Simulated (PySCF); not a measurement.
A GIAO shielding run with PySCF (density fitting, non-relativistic, gas phase) on allyl acetate (C=CCOC(C)=O, C5H8O2):

```
$ OMP_NUM_THREADS=1 python probes_run.py task.json out

{"job": {"kind": "nmr", "xc": "KT3", "basis": "pcSseg-2", "pop": false}, "charge": 0, "multiplicity": 1}
C      2.554347     0.551142    -0.201686
C      1.691866    -0.283852    -0.759750
C      0.704857    -1.084867     0.018256
O     -0.637780    -0.773519    -0.384569
C     -1.238132     0.226028     0.282926
C     -2.615794     0.488749    -0.245906
O     -0.735839     0.818594     1.198379
H      2.565146     0.709698     0.871586
H      3.271384     1.107995    -0.793576
H      1.675033    -0.418512    -1.838505
H      0.815071    -0.907099     1.088290
H      0.812771    -2.151200    -0.190343
H     -3.339685     0.242368     0.533098
H     -2.828735    -0.093082    -1.139760
H     -2.711858     1.554253    -0.456236
```

Hardware: 1 thread of an Arm Neoverse V2, shared host.

**Question.** How large is the calculation?

**Answer.** 54 electrons, 364 basis functions and 946 auxiliary functions.

**Question.** How long does it take, and how much memory does it need?

**Answer.** 73 s of wall time, with 18 SCF cycles; peak memory 1.3 GiB. Times on a shared host scatter by some tens of per cent.

**Question.** And these other runs on the same molecule and hardware: GIAO shielding at B97-2/pcSseg-2; GIAO shielding at PBE0/pcSseg-2; GIAO shielding at wB97X-D/pcSseg-2?

**Answer.** B97-2/pcSseg-2: 364 functions, 49 s; PBE0/pcSseg-2: 364 functions, 53 s; wB97X-D/pcSseg-2: 364 functions, 65 s.
